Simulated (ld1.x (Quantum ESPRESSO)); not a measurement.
## PBE TM dataset for niobium, fully relativistic all-electron reference.

```
Element                 : niobium (Nb)
Generator               : ld1.x (Quantum ESPRESSO) 7.5
Type                    : norm-conserving Troullier–Martins (Kleinman–Bylander form)
Functional              : PBE
Relativity              : fully relativistic
Frozen core             : [Ar] 3d10
Valence charge          : 13
Reference configuration : 4s2 4p6 4d4 5s1 5p0
Partial waves           : 4p (bound): rc 1.80 bohr; 4d (bound): rc 1.90 bohr; 4s (bound): rc 1.80 bohr
Local potential         : the s channel
Core correction         : none
```

Open shells are filled in proportion to 2j + 1 (rel_dist='average').

Occupied shells without a wave of their own: 5s. They enter only through the test configuration that unscreens the potential.

All-electron outer shells of the reference configuration (PBE, scalar-relativistic, ld1.x):

```json
{"shell": "3p", "level (eV)": "-346.84", "outermost node (bohr)": "0.17", "outermost maximum (bohr)": "0.39"}
{"shell": "3d", "level (eV)": "-196.29", "outermost node (bohr)": "–", "outermost maximum (bohr)": "0.33"}
{"shell": "4s", "level (eV)": "-58.39", "outermost node (bohr)": "0.53", "outermost maximum (bohr)": "1.04"}
{"shell": "4p", "level (eV)": "-34.52", "outermost node (bohr)": "0.54", "outermost maximum (bohr)": "1.12"}
{"shell": "5s", "level (eV)": "-3.98", "outermost node (bohr)": "1.41", "outermost maximum (bohr)": "3.08"}
{"shell": "4d", "level (eV)": "-3.04", "outermost node (bohr)": "0.55", "outermost maximum (bohr)": "1.49"}
{"shell": "5p", "level (eV)": "-1.11", "outermost node (bohr)": "1.63", "outermost maximum (bohr)": "4.26"}
```

(1) Does the potential have ghost states?

(2) Tests: 4s2 4p6 4d4 5s0 5p0; 4s2 4p6 4d3 5s0 5p0; 4s2 4p6 4d2 5s0 5p0; 4s2 4p6 4d1 5s0 5p0; 4s1 4p6 4d4 5s1 5p0; 4s2 4p6 4d3 5s1 5p0; 4s2 4p5 4d4 5s1 5p0. Which has the largest error in its energy relative to the reference configuration, and how large is it?

Answers

(1) No extra level below or beside the all-electron valence levels (p1/2, p3/2, d3/2, d5/2, s, f tested).

(2) 4s2 4p6 4d1 5s0 5p0, with -2621 meV (all-electron minus pseudo) on +82.30 eV.

The run behind this took 3.5 s of wall time on one thread (processor not recorded).
